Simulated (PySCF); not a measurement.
**Finite-field polarisability of Ar⁺ (argon, charge +1)**

[Ne] 3s2 3p5, 2P determinant. All numbers are calculated (PySCF 2.14, no relativity, point nucleus, in def2-TZVPPD (6s6p4d1f, 51 functions)). Frozen: [Ne]. Energy changes in a uniform field (μhartree):

```tsv
axis	F (au)	HF	MP2	CCSD	CCSD(T)
x	0.0055	-100.354	-99.922	-99.531	-99.593
x	0.011	-401.450	-399.726	-398.152	-398.403
y	0.0054	-100.122	-100.257	-99.954	-100.085
y	0.0108	-400.558	-401.109	-399.898	-400.424
```

By symmetry the remaining axis equals y.

Task: Derive α along x at CCSD(T) from the two fields.

Result: With ΔE = −αF²/2 − γF⁴/24, α = −(16 ΔE(F) − ΔE(2F))/(6F²) = 6.585 bohr³.

Task: And the mean polarisability at each level?

Result: The components xx, yy, zz at CCSD(T) are 6.585, 6.864, 6.864, the third axis being equal by symmetry to one of the two computed. Means: HF 6.789, MP2 6.786, CCSD 6.764, CCSD(T) 6.771 bohr³.
